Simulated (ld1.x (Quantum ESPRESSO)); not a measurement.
## Plane-wave convergence, RRKJ potential for Sr

```
Element                 : Sr (Z = 38)
Generator               : ld1.x (Quantum ESPRESSO) 7.5
Type                    : norm-conserving RRKJ (Kleinman–Bylander form)
Functional              : LDA (PZ)
Relativity              : scalar-relativistic
Frozen core             : [Ar] 3d10
Valence charge          : 10
Reference configuration : 4s2 4p6 4d0.5 5s1.5 5p0
Partial waves           : 4s (bound): rc 2.10 bohr; 4p (bound): rc 1.70 bohr; 4d (bound): rc 2.45 bohr
Local potential         : all-electron potential smoothed inside 2.00 bohr (lloc = -1)
Core correction         : none
```

Occupied shells without a wave of their own: 5s. They enter only through the test configuration that unscreens the potential.

The pseudo-atom Hamiltonian at the reference potential is diagonalised in spherical Bessel functions j_l(qr) that vanish at 20 bohr, with q² up to the cutoff. All-electron valence levels (Ry): 4s -2.9621, 5s -0.2567, 4p -1.6382, 5p -0.0929, 4d -0.0840.

Problem. How do the lowest levels (Ry) of each channel move with the cutoff, and are there ghosts?

Solution.

| cutoff (Ry) | s #1 | s #2 | s #3 | p #1 | p #2 | p #3 | d #1 | f #1 | f #2 | Σ f·Δε (mRy) |
| --- | --- | --- | --- | --- | --- | --- | --- | --- | --- | --- |
| 8 | -2.8929 | -0.2544 | -0.0013 | -1.5107 | -0.0830 | 0.0464 | -0.0494 | 0.0876 | 0.1967 | 928.0 |
| 10 | -2.9036 | -0.2546 | -0.0013 | -1.5611 | -0.0864 | 0.0451 | -0.0633 | 0.0876 | 0.1967 | 596.7 |
| 15 | -2.9386 | -0.2570 | -0.0018 | -1.5755 | -0.0873 | 0.0447 | -0.0798 | 0.0876 | 0.1966 | 428.9 |
| 18 | -2.9553 | -0.2584 | -0.0020 | -1.5808 | -0.0877 | 0.0446 | -0.0834 | 0.0876 | 0.1966 | 359.4 |
| 25 | -2.9616 | -0.2590 | -0.0021 | -1.6089 | -0.0899 | 0.0437 | -0.0840 | 0.0876 | 0.1966 | 177.2 |
| 30 | -2.9619 | -0.2590 | -0.0021 | -1.6237 | -0.0911 | 0.0433 | -0.0840 | 0.0876 | 0.1966 | 87.5 |
| 35 | -2.9619 | -0.2590 | -0.0021 | -1.6327 | -0.0918 | 0.0430 | -0.0840 | 0.0876 | 0.1966 | 33.4 |
| 45 | -2.9621 | -0.2591 | -0.0021 | -1.6377 | -0.0922 | 0.0429 | -0.0840 | 0.0876 | 0.1966 | 3.1 |
| 50 | -2.9621 | -0.2591 | -0.0021 | -1.6380 | -0.0922 | 0.0429 | -0.0840 | 0.0876 | 0.1966 | 1.2 |
| 60 | -2.9621 | -0.2591 | -0.0021 | -1.6381 | -0.0922 | 0.0429 | -0.0840 | 0.0876 | 0.1966 | 0.9 |
| 70 | -2.9621 | -0.2591 | -0.0021 | -1.6382 | -0.0922 | 0.0429 | -0.0840 | 0.0876 | 0.1966 | 0.5 |
| 400 | -2.9621 | -0.2591 | -0.0021 | -1.6382 | -0.0922 | 0.0429 | -0.0840 | 0.0876 | 0.1966 | 0.0 |

Result: no extra level below or beside the all-electron valence levels (s, p, d, f tested); 10 mRy is reached at 45 Ry and 1 mRy at 55 Ry.

Run time: the calculation behind this took 1.5 s of wall time on one thread (processor not recorded).
